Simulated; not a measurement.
Reaction (formal exchange of groups at the Al–C bond): `[CH3][AlH][I]` + diethyl ether → `CC[O][AlH][I]` + propane

Computed with an electronic-structure code on PBE0-D4/def2-TZVP structures; ΔE is electronic, products minus reactants. CBS: MP2 limit from def2 TZ/QZ plus the TZ coupled-cluster correction, frozen cores. Functionals use def2-TZVPP. Elements past krypton have def2 core potentials. For I outer-core shells are correlated without core-valence functions, which leaves a few kJ/mol of doubt a bond. One conformer a species, not always the lowest.

```json
{"level": "ωB97X-V", "ΔE (eV)": "-1.68"}
{"level": "HF/def2-TZVPP", "ΔE (eV)": "-1.77"}
{"level": "MP2/def2-TZVPP", "ΔE (eV)": "-1.80"}
{"level": "HF/def2-QZVPP", "ΔE (eV)": "-1.78"}
```

What does CCSD(T)/CBS give? (An estimate is asked.)

The calculation gave: -1.74 eV. The listed levels differ from it by 0.06, -0.03, -0.06, -0.04 eV.

Largest T1 diagnostic among the species: 0.010.

From PBE to PBE0 (25 % exact exchange), in def2-TZVPP and without D4, ΔE moves by −0.04 eV.

CCSD(T)/CBS has its own doubt, a few kJ/mol and more with outer-core shells, so smaller differences from it don't rank the levels.

Wall-clock times of runs on species here (7 to 15 atoms): PBE0-D4/def2-TZVPP single point (4 runs), 1.8 to 4.5 s each; CCSD(T)/def2-TZVPP single point (4 runs), 41 s to 7.2 min each. They ran on 2 to 4 threads of Arm Neoverse V1 or Intel Xeon 6975P-C (where recorded). Some hosts were shared with other jobs. The program was a development build.
